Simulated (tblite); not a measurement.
C₄H₈Cl₂OSi.
Numbering: `[CH2:1]=[CH:2][CH2:3][O:4][Si@H:5]([Cl:6])[CH2:7][Cl:8]` (hydrogens: H9, H10 on C1; H11 on C2; H12, H13 on C3; H14 on Si5; H15, H16 on C7)

Computed with GFN2-xTB (tblite), gas phase: L-BFGS steps from a force-field or distance-geometry start until the largest atomic force falls under 0.01 eV/Å.

The end geometry, which sets the zero of energy:
```
atom  x, y, z in Å
C1      2.9527    0.3172   -0.6467
C2      2.0407   -0.6132   -0.4427
C3      0.8389   -0.4360    0.4322
O4     -0.2842   -1.0192   -0.1941
Si5    -1.8615   -0.7273   -0.1073
Cl6    -2.6057   -1.9641   -1.4869
C7     -2.2823    1.0770   -0.6009
Cl8    -1.6748    2.2088    0.6461
H9      2.8849    1.2879   -0.1837
H10     3.8104    0.1427   -1.2723
H11     2.1066   -1.5830   -0.9151
H12     0.9956   -0.9529    1.3888
H13     0.6567    0.6225    0.6362
H14    -2.4220   -0.9863    1.2138
H15    -3.3513    1.2584   -0.6836
H16    -1.8124    1.3765   -1.5370
```

Problem. These geometries come from the run, each turned onto the end geometry. Order them by energy, lowest first.
A.
```
atom  x, y, z in Å
C1      3.0929    0.2679   -0.4807
C2      2.1486   -0.6533   -0.4525
C3      0.8644   -0.4870    0.2990
O4     -0.2538   -0.7395   -0.5366
Si5    -1.8181   -0.6247   -0.1488
Cl6    -2.7537   -1.9957   -1.2704
C7     -2.5246    1.1035   -0.6294
Cl8    -1.7221    2.3763    0.3356
H9      2.9605    1.2216    0.0033
H10     4.0358    0.1232   -0.9798
H11     2.2777   -1.6119   -0.9347
H12     0.8391   -1.2107    1.1284
H13     0.8108    0.5252    0.7149
H14    -2.0115   -0.8189    1.2931
H15    -3.5929    1.1693   -0.4161
H16    -2.3608    1.3638   -1.6783
```
B.
```
atom  x, y, z in Å
C1      3.0854    0.2681   -0.4629
C2      2.1574   -0.6454   -0.4141
C3      0.8412   -0.4984    0.2962
O4     -0.2102   -0.7177   -0.6543
Si5    -1.7594   -0.5620   -0.1900
Cl6    -2.8054   -2.0034   -1.1679
C7     -2.5243    1.1188   -0.6263
Cl8    -1.7418    2.3988    0.3392
H9      2.9791    1.2440    0.0038
H10     4.0189    0.0935   -0.9944
H11     2.3028   -1.6128   -0.8967
H12     0.7631   -1.2457    1.1044
H13     0.7390    0.5013    0.7410
H14    -1.8936   -0.8292    1.2480
H15    -3.5842    1.1430   -0.4066
H16    -2.3758    1.3561   -1.6724
```
C.
```
atom  x, y, z in Å
C1      3.0845    0.2703   -0.5266
C2      2.1099   -0.6181   -0.4666
C3      0.8769   -0.4538    0.3710
O4     -0.2683   -0.8929   -0.3297
Si5    -1.8457   -0.6656   -0.1166
Cl6    -2.6271   -1.9722   -1.4115
C7     -2.4565    1.0881   -0.6052
Cl8    -1.6619    2.3745    0.3434
H9      3.0476    1.1948    0.0274
H10     3.9643    0.1090   -1.1263
H11     2.1538   -1.5401   -1.0288
H12     0.9687   -1.0619    1.2814
H13     0.7595    0.5896    0.6720
H14    -2.3190   -0.9332    1.2384
H15    -3.5225    1.2004   -0.4224
H16    -2.2719    1.3202   -1.6530
```
D.
```
atom  x, y, z in Å
C1      3.0564    0.2740   -0.5509
C2      2.0612   -0.5872   -0.4643
C3      0.8550   -0.4102    0.4063
O4     -0.2754   -0.9238   -0.2640
Si5    -1.8589   -0.7074   -0.1121
Cl6    -2.5945   -1.9691   -1.4737
C7     -2.4098    1.0622   -0.6050
Cl8    -1.5642    2.2809    0.3909
H9      3.0693    1.1898    0.0168
H10     3.9112    0.0936   -1.1796
H11     2.0551   -1.4985   -1.0457
H12     0.9787   -0.9751    1.3405
H13     0.7053    0.6432    0.6584
H14    -2.3532   -0.9898    1.2302
H15    -3.4747    1.2326   -0.4590
H16    -2.1690    1.2938   -1.6419
```
E.
```
atom  x, y, z in Å
C1      3.0048    0.3011   -0.5868
C2      2.0501   -0.6008   -0.4638
C3      0.8344   -0.4188    0.3912
O4     -0.2864   -0.9940   -0.2469
Si5    -1.8646   -0.7286   -0.1027
Cl6    -2.6481   -1.9664   -1.4597
C7     -2.3302    1.0646   -0.5964
Cl8    -1.6031    2.2459    0.5382
H9      2.9590    1.2439   -0.0667
H10     3.8770    0.1267   -1.1925
H11     2.0897   -1.5459   -0.9868
H12     0.9775   -0.9326    1.3521
H13     0.6563    0.6410    0.5933
H14    -2.3681   -1.0032    1.2385
H15    -3.4021    1.2488   -0.5791
H16    -1.9538    1.3274   -1.5851
```

Solution. E (0.003 eV), D (0.009 eV), C (0.024 eV), A (0.076 eV), B (0.175 eV).

In the order of the answer:

```
step  E above end (eV)  largest force (eV/Å)  rms force component (eV/Å)  rms distance from end (Å)  rms bond change (Å)  bond most changed (Å)
  85             0.003                  0.05                       0.013                      0.087                0.001          C7–Cl8 +0.002
  46             0.009                  0.04                       0.015                      0.176                0.001          C7–Cl8 -0.004
  27             0.024                  0.10                       0.033                      0.218                0.002          C7–Cl8 -0.005
  12             0.076                  0.20                       0.071                      0.319                0.005          Si5–C7 +0.011
   1             0.175                  1.35                       0.342                      0.356                0.015         Si5–Cl6 +0.035
```

What follows is the cost of the whole relaxation. Hardware: one thread, Arm Neoverse N1 (aarch64) (shared host). Cost: 1.8 s wall.
